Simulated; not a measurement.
Trend from Ne4+ to Rn4+: ionisation energy by Delta-SCF between NIST ground configurations, and size. Calculated with a radial shooting solver on a logarithmic mesh with Libxc functionals: scalar-relativistic Kohn-Sham, PBEsol, spin-polarised, spherical densities, point nucleus; open shells are filled with parallel spins first (spin-orbit coupling, left out, can overturn this in heavy ions).

| species | configuration | configuration of the ion | IE (eV) | NIST (eV) | kind | -e(HOMO) (eV) | outermost | <r> outermost (bohr) |
|---|---|---|---|---|---|---|---|---|
| Ne4+ | [He] 2s2 2p2 | [He] 2s2 2p1 | 126.82 | 126.25 | exp. | 111.82 (2p) | 2s | 0.773 |
| Ar4+ | [Ne] 3s2 3p2 | [Ne] 3s2 3p1 | 74.806 | 74.8 | semi-emp. | 66.852 (3p) | 3p | 1.33 |
| Kr4+ | [Ar] 3d10 4s2 4p2 | [Ar] 3d10 4s2 4p1 | 64.276 | 64.7 | semi-emp. | 57.629 (4p) | 4p | 1.59 |
| Xe4+ | [Kr] 4d10 5s2 5p2 | [Kr] 4d10 5s2 5p1 | 54.291 | 54.1 | semi-emp. | 48.814 (5p) | 5p | 1.93 |
| Rn4+ | [Hg] 6p2 | [Hg] 6p1 | 50.739 | 53 | theory | 45.660 (6p) | 6p | 2.08 |

Reference values: NIST Atomic Spectra Database (exp. = measured, semi-emp. = semi-empirical, theory = theoretical value adopted there). Open shells are spherical and high-spin; term and fine-structure splittings are not resolved. Spin-orbit splitting is averaged out at the scalar-relativistic level.

Time and hardware: 10 timed runs behind this took 0.07 to 0.31 s of wall time each (median 0.16 s), on one thread (processor not recorded).
